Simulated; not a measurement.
Reactions of AlClH3N, SMILES `[NH2][AlH][Cl]`.

Program: an electronic-structure code. Geometries: PBE0-D4/def2-TZVP. ΔE: electronic, gas phase. CCSD(T)/CBS adds triple-zeta CCSD(T) − MP2 to the extrapolated MP2 energy (def2 sets, frozen cores). This one scheme is used for every species. Double bonds are as drawn, so ΔE can hold a change between cis and trans. Functionals use def2-TZVPP. For Br, Se outer-core shells are correlated without core-valence functions, which leaves a few kJ/mol of doubt a bond. Scalar relativity is left out up to krypton. One conformer a species, not always the lowest. Close contacts that the SMILES don't draw, and that count in the energies: Br···Al 2.84 Å in `[NH2][AlH][CH2]Br`; Cl···Al 2.70 Å in `[NH2][AlH][CH2]Cl`; F···B 1.84 Å in `B[SiH2][SiH2]CF`; Al···F 2.02 Å in `FC[SiH2][AlH][Cl]`.

| reaction | CCSD(T)/CBS(def2) (kJ/mol) |
| --- | --- |
| `[NH2][AlH][Cl]` + `O[SiH2][SiH3]` → `[NH2][AlH][O][SiH2][SiH3]` + HCl | 4 |
| `[NH2][AlH][Cl]` + `C=CBr` → `[NH2][AlH][Br]` + `C=CCl` | 4 |
| `[NH2][AlH][Cl]` + NH₃ → `[NH2][AlH][NH2]` + HCl | 82 |
| `[NH2][AlH][Cl]` + `O/C=C\CBr` → `[NH2][AlH][CH2]Br` + `O/C=C\Cl` | ? |
| `[NH2][AlH][Cl]` + `[NH2][AlH][CH2]Cl` → `[NH2][Al]([NH2])[Cl]` + `[AlH2][CH2]Cl` | 23 |
| `[NH2][AlH][Cl]` + `B[SiH2][SiH2]CF` → `FC[SiH2][AlH][Cl]` + `B[SiH2]N` | ? |
| `[NH2][AlH][Cl]` + `N=C(Cl)[SeH]` → `[NH2][Al]([Cl])[Cl]` + `N=C[SeH]` | -210 |
| `[NH2][AlH][Cl]` + `[SiH3][SiH2]Cl` → `[NH2][AlH][SiH]([SiH3])Cl` + HCl | 158 |
| `[NH2][AlH][Cl]` + `CS[SiH2]S` → `[NH2][Al]([SH])[Cl]` + `CS[SiH3]` | ? |
| `[NH2][AlH][Cl]` + `C[CH](C)[Al]([OH])[OH]` → `C[CH](C)[AlH][NH2]` + `[OH][Al]([OH])[Cl]` | 12 |

(1) Fill in the missing values. (Best estimate.)

Largest T1 diagnostic: 0.014, for `B[SiH2][SiH2]CF`.

## Answers

(1) The program gave: `[NH2][AlH][Cl]` + `O/C=C\CBr` → `[NH2][AlH][CH2]Br` + `O/C=C\Cl`: +187.6 kJ/mol; `[NH2][AlH][Cl]` + `B[SiH2][SiH2]CF` → `FC[SiH2][AlH][Cl]` + `B[SiH2]N`: +50.8 kJ/mol; `[NH2][AlH][Cl]` + `CS[SiH2]S` → `[NH2][Al]([SH])[Cl]` + `CS[SiH3]`: -41.7 kJ/mol.

Wall-clock times of runs on species here (2 to 15 atoms): PBE0-D4/def2-TZVPP single point (29 runs), 0.2 to 14 s each on 2 to 4 threads, plus one NVIDIA H100 GPU for 2 of the runs; PBE0-D4/def2-TZVP vibrational analysis (23 runs), 1.5 s to 3.3 min each on 2 to 4 threads, plus one NVIDIA H100 GPU for one of the runs. They ran on various AMD EPYC, Arm Neoverse and Intel Xeon processors (where recorded). Some hosts and some GPUs were shared, so the times are rough. The program was a development build.
